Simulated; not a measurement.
Task: Predict a relaxed structure of GaMe2(OH) (C₂H₇GaO), charge 0, singlet, at PBE0-D4/def2-SVP.

Result: 
```xyz
11

Ga    0.195   -0.226   -0.161
C     0.879   -0.160    1.671
H     0.534    0.725    2.226
H     1.980   -0.170    1.657
H     0.550   -1.059    2.217
C    -1.274    0.794   -0.979
H    -2.221    0.578   -0.459
H    -1.405    0.563   -2.047
H    -1.087    1.876   -0.878
O     1.080   -1.420   -1.171
H     0.769   -1.502   -2.077
```
 This is one stationary point.

Run time: the PBE0-D4/def2-SVP relaxation behind this (11 atoms in its input) took 27 s on 4 threads of Intel Xeon 6975P-C. The host was shared, so the time is rough. The program was a development build.
